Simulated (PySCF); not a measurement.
This PySCF input asks for the NMR shieldings of `InChI=1S/C3H12ClNSi2/c1-5(2)7-3-6-4/h3,6-7H2,1-2H3`; the geometry comes from GFN2-xTB.

```python
import basis_set_exchange as bse
import numpy as np
from pyscf import gto, dft
from pyscf.prop import nmr

atoms = """
C    -2.186097   -0.534543    1.470988
N    -1.280809   -0.345978    0.366443
C    -1.982141   -0.223681   -0.887316
Si    0.273173    0.336719    0.644384
C     1.330843    0.075483   -0.912182
Si    3.154908    0.503629   -0.671927
Cl    3.987800   -0.783246    0.635148
H    -2.797584   -1.425651    1.303151
H    -2.859416    0.322426    1.595480
H    -1.620721   -0.663651    2.389362
H    -1.272070   -0.132315   -1.703673
H    -2.596824   -1.113191   -1.054570
H    -2.643258    0.651942   -0.899875
H     0.286686    1.785001    0.945100
H     0.795185   -0.400435    1.796120
H     1.240457   -0.960296   -1.239128
H     0.947201    0.691219   -1.724415
H     3.324068    1.848817   -0.127766
H     3.888794    0.377004   -1.932786
"""
names = dict.fromkeys(["C", "N", "Si", "Cl", "H"], "pcSseg-1")
basis = {el: gto.basis.parse(bse.get_basis(n, elements=[el], fmt="nwchem")) for el, n in names.items()}
mol = gto.M(atom=atoms, basis=basis, charge=0, verbose=0)
mf = dft.RKS(mol, xc="PBE0")
mf.grids.level = 2
mf.grids.alignment = dft.numint.BLKSIZE   # the property module wants whole blocks of grid points
mf.conv_tol = 1e-9
mf.kernel()

calc = nmr.RKS(mf)   # GIAO
C = mf.mo_coeff
Co = C[:, mf.mo_occ > 0]
resp = mf.gen_response(singlet=True, hermi=2)
def vind(x):   # induced exchange potential for any number of trial vectors
    d = np.einsum("pi,xij,qj->xpq", C, 2 * x.reshape(-1, C.shape[1], Co.shape[1]), Co, optimize=True)
    return np.einsum("xpq,pi,qj->xij", resp(d - d.transpose(0, 2, 1)), C, Co, optimize=True).ravel()
mo1, _ = nmr.rhf.solve_mo1(calc, with_cphf=vind)
sigma = calc.kernel(mo1)
for i, s in enumerate(sigma):   # ppm
    print("%2d %-2s %9.2f" % (i, mol.atom_pure_symbol(i), np.trace(s) / 3))
```

Question: What does it print?

Answer: 
```
 0 C     144.65
 1 N     250.52
 2 C     147.30
 3 Si    378.82
 4 C     185.45
 5 Si    367.55
 6 Cl    999.49
 7 H      29.10
 8 H      29.24
 9 H      28.79
10 H      28.94
11 H      29.29
12 H      29.42
13 H      26.82
14 H      26.92
15 H      31.29
16 H      31.56
17 H      26.60
18 H      26.33
```

These numbers come from an equivalent density-fitted implementation of the same equations, which agrees with the script to about 0.01 ppm for H and up to a few tenths of a ppm for heavy atoms, so last digits may differ.

Question: Turn these shieldings into chemical shifts. Shifts are taken against calculated references (same method and geometry level): 13C (σref 186.93), 29Si (σref 349.16), 1H (σref 31.72) against TMS; 15N (σref 267.73) against NH3; 35Cl (σref 949.78) vs HCl.

Answer: Averaging equivalent atoms: C 0/2: 41.0; C 4: 1.5; N 1: 17.2; Si 5: -18.4; Si 3: -29.7; Cl 6: -50; H 17/18: 5.25; H 13/14: 4.85; H 7/8/9/10/11/12: 2.59; H 15/16: 0.29 ppm. Experimental scales use liquid or dissolved standards, which lie at an offset from isolated NH3 (liquid NH3: subtract about 20 ppm).

Size and cost of the density-fitted run: 200 basis functions, 35 s wall time on 1 thread of an Arm Neoverse V2, shared host; peak memory 0.9 GiB.
